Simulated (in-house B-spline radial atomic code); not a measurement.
Checks on a self-consistent run for the francium ion Fr⁶⁺, [Xe] 4f14 (5d3/2)3 (5d5/2)6 6s2 6p2. Level of theory: Dirac-Hartree-Fock, average of the jj configuration, Fermi nucleus of rms radius 5.6951 fm; calculated with an all-electron radial atomic-structure program (B-spline basis).

```json
{"orbital": "1s1/2", "q": "2", "ε (Eh)": "-3745.30967", "<1/r>": "111.259", "<r²>": "0.000305665", "small-component weight": "0.11186"}
{"orbital": "2s1/2", "q": "2", "ε (Eh)": "-693.32662", "<1/r>": "27.8223", "<r²>": "0.00454197", "small-component weight": "0.026103"}
{"orbital": "2p1/2", "q": "2", "ε (Eh)": "-666.31444", "<1/r>": "27.7315", "<r²>": "0.00317331", "small-component weight": "0.026179"}
{"orbital": "2p3/2", "q": "4", "ε (Eh)": "-559.27132", "<1/r>": "21.3536", "<r²>": "0.00434257", "small-component weight": "0.022617"}
{"orbital": "3s1/2", "q": "2", "ε (Eh)": "-176.01825", "<1/r>": "10.1856", "<r²>": "0.0293148", "small-component weight": "0.0088975"}
{"orbital": "3p1/2", "q": "2", "ε (Eh)": "-163.82494", "<1/r>": "10.0813", "<r²>": "0.0265499", "small-component weight": "0.0088328"}
{"orbital": "3p3/2", "q": "4", "ε (Eh)": "-139.25604", "<1/r>": "8.41074", "<r²>": "0.0327258", "small-component weight": "0.0078054"}
{"orbital": "3d3/2", "q": "4", "ε (Eh)": "-119.73758", "<1/r>": "8.29241", "<r²>": "0.0248285", "small-component weight": "0.0076599"}
{"orbital": "3d5/2", "q": "6", "ε (Eh)": "-114.66944", "<1/r>": "7.93677", "<r²>": "0.0264858", "small-component weight": "0.0073918"}
{"orbital": "4s1/2", "q": "2", "ε (Eh)": "-46.29001", "<1/r>": "4.3349", "<r²>": "0.138083", "small-component weight": "0.003124"}
{"orbital": "4p1/2", "q": "2", "ε (Eh)": "-40.85150", "<1/r>": "4.2224", "<r²>": "0.139131", "small-component weight": "0.0030238"}
{"orbital": "4p3/2", "q": "4", "ε (Eh)": "-34.56070", "<1/r>": "3.66947", "<r²>": "0.166986", "small-component weight": "0.0026602"}
{"orbital": "4d3/2", "q": "4", "ε (Eh)": "-25.77155", "<1/r>": "3.47326", "<r²>": "0.17017", "small-component weight": "0.0024417"}
{"orbital": "4d5/2", "q": "6", "ε (Eh)": "-24.60631", "<1/r>": "3.35332", "<r²>": "0.17906", "small-component weight": "0.0023485"}
{"orbital": "4f5/2", "q": "6", "ε (Eh)": "-13.07221", "<1/r>": "3.04819", "<r²>": "0.181769", "small-component weight": "0.0019863"}
{"orbital": "4f7/2", "q": "8", "ε (Eh)": "-12.79207", "<1/r>": "3.00063", "<r²>": "0.187034", "small-component weight": "0.0019448"}
{"orbital": "5s1/2", "q": "2", "ε (Eh)": "-11.93065", "<1/r>": "1.85353", "<r²>": "0.631851", "small-component weight": "0.00090436"}
{"orbital": "5p1/2", "q": "2", "ε (Eh)": "-9.78023", "<1/r>": "1.74354", "<r²>": "0.700163", "small-component weight": "0.00082219"}
{"orbital": "5p3/2", "q": "4", "ε (Eh)": "-8.47815", "<1/r>": "1.54618", "<r²>": "0.840311", "small-component weight": "0.00070488"}
{"orbital": "5d3/2", "q": "3", "ε (Eh)": "-5.31257", "<1/r>": "1.3322", "<r²>": "1.10356", "small-component weight": "0.00054688"}
{"orbital": "5d5/2", "q": "6", "ε (Eh)": "-5.12206", "<1/r>": "1.28459", "<r²>": "1.16802", "small-component weight": "0.00051469"}
{"orbital": "6s1/2", "q": "2", "ε (Eh)": "-3.61302", "<1/r>": "0.810538", "<r²>": "2.92982", "small-component weight": "0.0002348"}
{"orbital": "6p1/2", "q": "0.66667", "ε (Eh)": "-3.02917", "<1/r>": "0.734386", "<r²>": "3.50799", "small-component weight": "0.00019816"}
{"orbital": "6p3/2", "q": "1.3333", "ε (Eh)": "-2.76759", "<1/r>": "0.669125", "<r²>": "4.10441", "small-component weight": "0.00017303"}
```

Electron-electron repulsion V_ee = 8566.2948 hartree.

Task: What total energy follows from the eigenvalues?

Result: The eigenvalues count the repulsion twice, so E = Σqε - V_ee = -15731.624 - 8566.295 = -24297.919 hartree; the run printed -24297.919.

Task: Does the Dirac virial theorem hold?

Result: For a point nucleus E = -2c²Σq·w, with w the small-component weight. Here Σq·w = 0.64653 and c = 137.0360, so the ratio E/(-2c²Σq·w) is 1.000648; the finite nucleus accounts for the departure from 1.

Task: What diamagnetic shielding (Lamb formula) and susceptibility (Langevin formula) do the radii give?

Result: σ = (α²/3)Σq<1/r> = 710.193/(3·137.036²) = 12606 ppm, and χ = -0.79199×10⁻⁶·Σq<r²> = -28.6×10⁻⁶ cm³/mol with Σq<r²> = 36.114 bohr². Both are non-relativistic formulas without the paramagnetism of open shells; for so heavy an element the full relativistic shielding is larger by tens of per cent and can be twice as large.

The run behind this took 1.6 s of wall time on one thread (processor not recorded).
